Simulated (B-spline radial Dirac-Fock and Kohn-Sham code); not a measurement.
# The Al-like isoelectronic sequence (13 electrons), Z = 98 to 110

Calculated with an atomic code on a B-spline grid, using Dirac-Fock energy differences between relaxed states, corrected for Breit and QED terms. Binding energies in eV, tabulated ground configurations ([Ne] 3s2 3p1 throughout). Electron correlation is not included.

```
  ion        1s    2p1/2       3s  outermost level  NIST ionisation energy
Cf⁸⁵⁺  143835.6  33618.9  13908.5     12683.8 (3p)             13660 ± 220
Es⁸⁶⁺  147473.4  34548.9  14280.7     12998.2 (3p)             14030 ± 240
Fm⁸⁷⁺  151182.2  35500.7  14660.5     13317.7 (3p)             14400 ± 250
Md⁸⁸⁺  154969.4  36475.3  15048.3     13642.3 (3p)             14800 ± 300
No⁸⁹⁺  158834.7  37473.3  15444.1     13972.1 (3p)             15200 ± 300
Lr⁹⁰⁺         ?        ?        ?                ?                       ?
Rf⁹¹⁺  166802.6  39543.0  16260.8     14647.6 (3p)             16000 ± 300
Db⁹²⁺  170915.4  40616.8  16682.4     14993.7 (3p)             16400 ± 400
Sg⁹³⁺  175115.9  41717.8  17113.1     15345.3 (3p)             16800 ± 400
Bh⁹⁴⁺  179406.9  42847.2  17553.1     15702.6 (3p)             17300 ± 400
Hs⁹⁵⁺  183794.5  44006.3  18003.0     16065.9 (3p)             17700 ± 400
Mt⁹⁶⁺  188265.7  45195.9  18462.1     16435.1 (3p)             18200 ± 400
Ds⁹⁷⁺  192839.4  46417.9  18931.7     16810.4 (3p)             18600 ± 400
```

Question: Fill in the row of Lr⁹⁰⁺.

Answer: 1s 162774.8, 2p1/2 38495.5, 3s 15848.1, outermost 14307.2 (3p), NIST 15600 ± 300 eV.

NIST's values are for the lowest levels; a dash marks a value that is missing or belongs to another shell. Their kind here: theoretical. Where a p, d or f shell is open in either ion the computed value averages over both j values and all terms, while the table refers to the lowest levels; that difference holds spin-orbit splitting (largest in heavy or highly charged ions), term energies where several electrons share open shells, and correlation, and it can reach 10 % or more.
